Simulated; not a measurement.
```yaml
crystal:
  periodic: [true, true, true]
  atoms:
    - {symbol: Al, position_ang: [0.087048, 0.176478, -0.007422]}
    - {symbol: C, position_ang: [2.047003, 0.170875, -0.024910]}
    - {symbol: H, position_ang: [2.481025, 1.167792, -0.204874]}
    - {symbol: H, position_ang: [2.445154, -0.520690, -0.786849]}
    - {symbol: H, position_ang: [2.436142, -0.189056, 0.944712]}
    - {symbol: C, position_ang: [-0.902279, 1.868222, -0.000224]}
    - {symbol: H, position_ang: [-0.691825, 2.434790, -0.925044]}
    - {symbol: H, position_ang: [-0.566584, 2.509624, 0.833823]}
    - {symbol: H, position_ang: [-1.994236, 1.753299, 0.079483]}
    - {symbol: Si, position_ang: [-1.117158, -1.975479, 0.018322]}
    - {symbol: H, position_ang: [-1.951749, -2.133887, 1.257749]}
    - {symbol: H, position_ang: [-0.206714, -3.166964, -0.044059]}
    - {symbol: H, position_ang: [-2.065816, -2.095014, -1.140706]}
basis:
  gaussian: {orbitals: def2-SVP}
total_charge: 1
magnetization: {spin_polarized: true, initial_magnetization: 1}
hamiltonian: {xc: {name: RPBE}, dispersion: d3bjatm}
accuracy: high
scf: {omitted_lower_state_checks: [starts]}
output: {forces: true}
```

```sh
$ dft run in.yaml --threads 4 --pin off --events-out ev --progress --plain --max-ram 3916MiB
```

Output, abridged:

```
Error: YAML parse error: error: line 2 column 3: crystal: missing field `lattice` (a structure is typed as `lattice` and `atoms`, a molecule's as `atoms` in Å alone, or read from a run's directory, `checkpoint`)
 --> <input>:2:3
1 | crystal:
2 |   periodic: [true, true, true]
3 |   atoms:
4 |     - {symbol: Al, position_ang: [0.087048, 0.176478, -0.007422]}
```

In this input the species is marked periodic without a cell. The input was rejected before any iteration.

Timing: the calculation behind this (13 atoms in its input) lasted 0.05 s of wall time on 4 threads of Arm Neoverse V1. The host was shared, and the program was a development build.
